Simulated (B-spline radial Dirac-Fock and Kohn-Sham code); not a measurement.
Z = 99 (einsteinium), transition energy 50 keV. Calculated with an atomic code on a B-spline grid, using a Dirac-Hartree-Slater potential of the neutral atom with a Latter tail (no hole, which puts coefficients of high multipoles low close above an edge), finite nucleus with surface currents. The K shell is not open to conversion at this energy. Subshells that would emit electrons below 1 keV are left out.

Question: A pure transition shows α(L) = 478, L1/L2 = 0.0413 and L1/L3 = 0.0541. What is its multipolarity?
A. M2
B. E2
C. M3
D. E3
E. M1
F. M4
G. E1
H. E4

Answer: B. For comparison, α(L), L1/L2, L1/L3 are E1 0.685, 0.744, 0.732; E3 19400, 0.0241, 0.0340; E4 329000, 0.0169, 0.0218; M1 54.9, 7.42, 226; M2 2230, 14.8, 2.30; M3 112000, 16.6, 0.198; M4 3.30e+06, 15.5, 0.0507.
